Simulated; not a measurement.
**Question.** Predict a relaxed structure of NiH2(phosphinine)2 (C₁₀H₁₂NiP₂), charge 0, singlet, at PBE-D4/def2-SVP.

**Answer.** 
```xyz
25

Ni   -0.8808   -0.0891    1.6581
H    -1.1974   -0.0833    3.2083
H    -1.9858   -0.2411    2.7799
P    -1.8932   -0.3364   -0.1599
C    -2.3008   -1.8087   -1.0038
C    -2.9156   -1.8445   -2.2599
C    -3.2811   -0.6986   -2.9880
C    -3.0611    0.6023   -2.5018
C    -2.4549    0.8850   -1.2732
H    -2.0473   -2.7579   -0.5050
H    -3.1272   -2.8318   -2.7047
H    -3.7563   -0.8242   -3.9725
H    -3.3837    1.4519   -3.1274
H    -2.3135    1.9362   -0.9753
P     1.1776    0.2721    1.5045
C     2.0134    1.7819    1.2433
C     3.3990    1.8896    1.0830
C     4.2803    0.7945    1.1092
C     3.8348   -0.5233    1.3139
C     2.4936   -0.8746    1.4998
H     1.3974    2.6944    1.2021
H     3.8250    2.8952    0.9258
H     5.3561    0.9749    0.9649
H     4.5878   -1.3296    1.3294
H     2.2338   -1.9347    1.6496
```
The metal has 4 neighbours: H 1.58 Å, H 1.58 Å, P 2.10 Å, P 2.10 Å. This is one stationary point.

The restricted singlet is unstable towards broken spin symmetry in Hartree–Fock (as tested in another run); at PBE-D4/def2-SVP this wasn't settled. In the singlet, H2 and H3 lie 0.91 Å apart (atoms count from 1), so these atoms are partly bonded to each other.

The PBE-D4/def2-SVP relaxation behind this (25 atoms in its input) took 27 s on 6 threads of Intel Xeon at 2.7 GHz. Launch command: `dft run in.yaml --threads 6 --pin off --events-out ev --progress --plain --max-ram 7833MiB`. The host was shared, and the program was a development build.
